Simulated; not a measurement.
Results of a calculation; reference values are marked as such.
La XIII, 45 electrons, occupied as [Ar] 3d10 4s2 4p(1/2: 1, 3/2: 4) 4d10 (not the ground configuration). Level of theory: Dirac Kohn-Sham, PBE, spin-unpolarised, spherical densities, finite nucleus; Fermi nuclear charge, rms radius 4.855 fm (a radial shooting solver on a logarithmic mesh with Libxc functionals).

Unscreened Slater integrals over Kohn-Sham orbitals (cm^-1). Large and small components are both included.

integral          value
F0(4d5/2,4d5/2)  268530
F2(4d5/2,4d5/2)  137790
F4(4d5/2,4d5/2)   92710
F0(4d5/2,4d3/2)  269970
F2(4d5/2,4d3/2)  138430
G2(4d5/2,4d3/2)  138230
G4(4d5/2,4d3/2)   93007
F0(4d5/2,4p3/2)  277260
F2(4d5/2,4p3/2)  143270
G1(4d5/2,4p3/2)  181740
G3(4d5/2,4p3/2)  114350
F0(4d5/2,4p1/2)  281850
G3(4d5/2,4p1/2)  115180
F0(4d3/2,4d3/2)  271430
F2(4d3/2,4d3/2)  139130
F0(4d3/2,4p3/2)  278850
F2(4d3/2,4p3/2)  144130
G1(4d3/2,4p3/2)  182510
G3(4d3/2,4p3/2)  114940
F0(4d3/2,4p1/2)  283550
G1(4d3/2,4p1/2)  185410
F0(4p3/2,4p3/2)  287250
F2(4p3/2,4p3/2)  151220
F0(4p3/2,4p1/2)  292370
G2(4p3/2,4p1/2)  152840
F0(4p1/2,4p1/2)  297880

Time and hardware: the run behind this took 0.15 s of wall time on one thread (processor not recorded).
